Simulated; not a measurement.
Q: Species: Md69+. Configuration: [Ar] 3d10 4s2 4p2. All-electron calculation, scalar-relativistic Kohn-Sham, BLYP, spin-polarised, spherical densities, finite nucleus; open shells are filled with parallel spins first (spin-orbit coupling, left out, can overturn this in heavy ions); Fermi nuclear charge, rms radius 5.89 fm (estimated from 0.836 A^(1/3) + 0.57 fm). Program: a radial shooting solver on a logarithmic mesh with Libxc functionals. Some entries of the table are withheld. Estimate them.

orbital,occ.,eigenvalue (hartree),<r^2> (bohr^2)
1s up,1,-5542.637,0.0001987
1s down,1,-5542.505,0.0001987
2s up,1,-1209.376,0.002920
2s down,1,-1209.302,0.002920
2p up,3,-1001.051,0.002758
2p down,3,-1000.945,0.002759
3s up,1,-429.4999,0.01821
3s down,1,-429.3821,0.01821
3p up,3,-372.0257,0.02007
3p down,3,-371.8925,0.02005
3d up,5,-331.1632,0.01660
3d down,5,-331.0416,0.01659
4s up,1,(1),0.06992
4s down,1,(2),0.06987
4p up,2,-189.9729,0.07859
4p down,0,-189.3511,0.07863
4d up,0,(3),0.07716
4d down,0,(4),0.07717
5s up,0,-125.5084,(5)
5s down,0,-125.4628,(6)

A: 
(1) 4s up eigenvalue (hartree): -211.4992
(2) 4s down eigenvalue (hartree): -210.8932
(3) 4d up eigenvalue (hartree): -173.6737
(4) 4d down eigenvalue (hartree): -173.0886
(5) 5s up <r^2> (bohr^2): 0.1948
(6) 5s down <r^2> (bohr^2): 0.1972

The run behind this needed 5.7 s of wall time on one thread (processor not recorded).
